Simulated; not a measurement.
Species: No80+. Configuration: [Ar] 3d4 (the NIST ground configuration). All-electron calculation, Dirac Kohn-Sham, LB94 model potential, spin-unpolarised, spherical densities, finite nucleus; open shells fill j = l - 1/2 first; Fermi nuclear charge, rms radius 5.9 fm (estimated from 0.836 A^(1/3) + 0.57 fm). Program: a radial shooting solver on a logarithmic mesh with Libxc functionals.

Normalised radial functions P(r) = r R(r) (large component), r in bohr:

```
   r/bohr * 3s1/2 (the largest magnitude, 3.11, reaches the edge; | marks zero)
 0.000784                             |     *
0.0009887                             |      *
 0.001247                             |       *
 0.001572                             |        *
 0.001983                             |         *
 0.002501                             |         *
 0.003154                             |          *
 0.003977                             |          *
 0.005016                             |          *
 0.006275                             |         *
 0.007914                             |       *
 0.009981                             |    *
  0.01259                             *
  0.01587                        *    |
  0.02002                   *         |
  0.02525              *              |
  0.03184            *                |
  0.04015               *             |
  0.05063                       *     |
  0.06386                             |     *
  0.08053                             |                  *
   0.1016                             |                          *
   0.1281                             |                          *
   0.1615                             |                   *
   0.2037                             |          *
   0.2569                             |   *
    0.324                             |*
   0.4086                             *
   0.5152                             *
   0.6498                             *
```

3s1/2: eigenvalue -13706.5 eV, 2 radial nodes at r = 0.0128, 0.0573 bohr, <r> = 0.121 bohr, 90 % of the charge inside 0.178 bohr.

Run time: the run behind this took 0.08 s of wall time on one thread (processor not recorded).
